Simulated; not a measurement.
Reactions of CH9NSi2, SMILES `C[SiH2]N[SiH3]`.

Program: an electronic-structure code. Geometries: PBE0-D4/def2-TZVP. ΔE: electronic, gas phase. CBS: MP2 limit from def2 TZ/QZ plus the TZ coupled-cluster correction, frozen cores. This one scheme is used for every species, atoms too. Functionals use def2-TZVPP. No spin–orbit coupling; open shells (•) take unrestricted orbitals. Spin–orbit coupling would lower the free atoms: a little for C, Si. Bonds to Ge are less sure, by a few kJ/mol each and by 10 to 20 or more in all where they break to atoms, as the def2 sets lack core-valence functions. Scalar relativity is left out up to krypton. One conformer a species, not always the lowest.

| reaction | B2PLYP (kJ/mol) | PBE-D4 (kJ/mol) |
| --- | --- | --- |
| `C[SiH2]N[SiH3]` → C• + 9 H• + N• + 2 Si• | 4333 | 4368 |
| `C[SiH2]N[SiH3]` + `F[SiH2][O][GeH3]` → `F[SiH2]N[SiH3]` + `C[SiH2][O][GeH3]` | -1 | -1 |
| `C[SiH2]N[SiH3]` + `C[SiH](O)S` → `C[SiH](S)O[SiH3]` + `C[SiH2]N` | -48 | -40 |
| `C[SiH2]N[SiH3]` → `N[SiH3]` + `C[SiH]` | 289 | 287 |

(1) Give the CCSD(T)/CBS values in the same order. (An estimate is asked.)

Largest T1 diagnostic: 0.012, for `C[SiH]`.

Answers

(1) The calculation gave: 4388, 0, -47, 296 kJ/mol.

Wall-clock times of runs on species here: PBE0-D4/def2-TZVP vibrational analysis (8 runs), 15 s to 2.5 min each. They ran on 2 to 4 threads of various AMD EPYC, Arm Neoverse and Intel Xeon processors (where recorded), plus one NVIDIA H100 GPU for one of the runs. Some shared hosts and GPUs; development build.
